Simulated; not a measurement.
Species: Po30+. Configuration: [Kr] 4d10 4f8.

Calculated with a radial shooting solver on a logarithmic mesh with Libxc functionals: Dirac Kohn-Sham, BLYP, spin-unpolarised, spherical densities, point nucleus; open shells fill j = l - 1/2 first.

Energy parts (hartree):
part                       energy
total                 -21808.0561
kinetic                25702.5341
electron-nucleus      -53408.7583
Hartree                 6267.0472
exchange-correlation    -368.8791

Orbitals (lengths in bohr, moments of r in powers of bohr):
orbital,occ.,eigenvalue (hartree),<r^4>
1s1/2,2,-3459.081,3.130e-07
2s1/2,2,-653.7185,0.00004437
2p1/2,2,-629.7503,0.00002602
2p3/2,4,-539.4000,0.00004321
3s1/2,2,-185.9671,0.001579
3p1/2,2,-175.1793,0.001361
3p3/2,4,-154.7756,0.001966
3d3/2,4,-137.2463,0.001274
3d5/2,6,-132.9347,0.001420
4s1/2,2,-68.83796,0.03010
4p1/2,2,-64.10050,0.03071
4p3/2,4,-58.59404,0.04183
4d3/2,4,-50.92712,0.04278
4d5/2,6,-49.84432,0.04651
4f5/2,6,-40.04039,0.04295
4f7/2,2,-39.75415,0.04450
5s1/2,0,-34.49210,0.3545
5p1/2,0,-32.44905,0.3898
5p3/2,0,-30.59941,0.4944

The highest occupied level is 4f7/2 at -1081.8 eV. For comparison, the ionisation energy in NIST's Atomic Spectra Database is 1120 eV (theoretical). In exact Kohn-Sham theory the highest level is minus the ionisation energy; the functional's error, spin-orbit coupling or QED terms that a run lacks, the filling of open shells and the uncertainty of a tabulated value can all part the two. Summed over all electrons, <r^2> = 4.870 bohr^2, which gives a Langevin (diamagnetic) susceptibility term of -3.86 x 10^-6 cm^3/mol.

Beside tabulated values, note that spin-unpolarised runs miss the spin-polarisation part of the exchange energy of open shells.

The calculation behind this took 0.18 s (wall time) on one thread (processor not recorded).
